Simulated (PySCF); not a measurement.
**Spectroscopy problems**

Theoretical values (PySCF): GFN2-xTB geometry, GIAO PBE0/pcSseg-1 shieldings. No relativistic terms, one computed conformer, in vacuum, fast rotation and ring inversion assumed for equivalent nuclei.

References, each an isolated molecule treated in the same way: ¹H (31.72 ppm) and ¹³C (186.93 ppm) against TMS. Where no couplings were computed, multiplicities follow the n + 1 count of equivalent neighbours, and m marks all less simple cases (inequivalent or close neighbours, rings, F or P nearby). Shifts are as computed. Against solution values, carbons near 30 ppm lie about +3 ppm off and those near 130 ppm about +5 ppm. Of 246 compounds with measured shifts, 49 miss one by over three times the rms of a fit or turn the order of signals round; such compounds aren't used in these exercises. Carbons bonded to Cl come out too deshielded.

Q: C$_{4}$H$_{5}$N. ¹H NMR (300 MHz, computed): δ 1.12 (m, 1H), 0.94 (m, 2H), 0.89 (m, 2H). ¹³C{¹H} NMR (computed): δ 126.7 (C), 10.1 (CH2), -2.8 (CH). What is it?

A: SMILES C1C(C#N)C1. The formula gives 3 degrees of unsaturation (1 ring in the answer). 3 carbon signals for 4 carbons: some carbons are equivalent by symmetry or fast rotation. Carbon types of the structure: 1 × C, 1 × CH, 2 × CH2, which accounts for all hydrogens. δC 126.7: nitrile carbon; C≡N carbons fall here, among the sp2 signals but without a proton. δC 10.1, -2.8: three-membered-ring carbon; carbons of three-membered rings are unusually shielded. δH 1.12, 0.94, 0.89: hydrogen on a three-membered-ring carbon; cyclopropane-type protons are shielded by the ring.

The data come from this structure; uniqueness wasn't tested.

Q: C$_{6}$H$_{5}$NO. ¹H NMR (400 MHz, computed): δ 10.30 (s, 1H), 9.34 (d, 2H), 7.85 (d, 2H). ¹³C{¹H} NMR (computed): δ 197.4 (CH), 157.4 (CH), 145.6 (C), 128.0 (CH). What is it?

A: `InChI=1S/C6H5NO/c8-5-6-1-3-7-4-2-6/h1-5H`. The formula gives 5 degrees of unsaturation (1 ring in the answer). 4 carbon signals for 6 carbons: some carbons are equivalent by symmetry or fast rotation. Carbon types of the structure: 1 × C, 5 × CH, which accounts for all hydrogens. δC 157.4: aromatic CH next to a ring nitrogen; the adjacent pyridine-type nitrogen withdraws density from it. δC 128.0: aromatic CH; the aromatic region. δH 10.30: hydrogen on an aldehyde carbonyl carbon; deshielded by the polar, anisotropic C=O bond. δH 9.34: hydrogen on an aromatic CH next to a ring nitrogen; ring current plus the neighbouring ring nitrogen.

This is the structure that produced the data.

Q: C$_{4}$H$_{5}$Cl. ¹H NMR (500 MHz, computed): δ 5.58 (m, 1H), 5.12 (m, 2H), 4.20 (m, 2H). ¹³C{¹H} NMR (computed): δ 223.1, 95.1, 80.4, 51.3. Give a structure.

A: SMILES C=C=CCCl. Rings plus π bonds: 2 (no ring in the answer). 4 carbon signals for 4 carbons: no two carbons are equivalent. Carbon types of the structure: 1 × C, 1 × CH, 2 × CH2, which accounts for all hydrogens. δC 223.1: central carbon of an allene; the central sp carbon of an allene is among the most deshielded carbons of hydrocarbons. δC 95.1, 80.4: terminal carbon of a cumulated C=C=C unit. δC 51.3: allylic sp3 CH2 bonded to Cl; deshielded by the electronegative neighbour. δH 5.58, 5.12: hydrogen on a terminal carbon of a cumulated C=C=C unit; olefinic region.

The shifts were computed for this structure.

Timing: 3 timed runs behind this (PBE0/pcSseg-1 NMR shielding; inputs of 10 to 13 atoms) needed 6.9 to 17 s of wall time each, on one thread (processor not recorded).
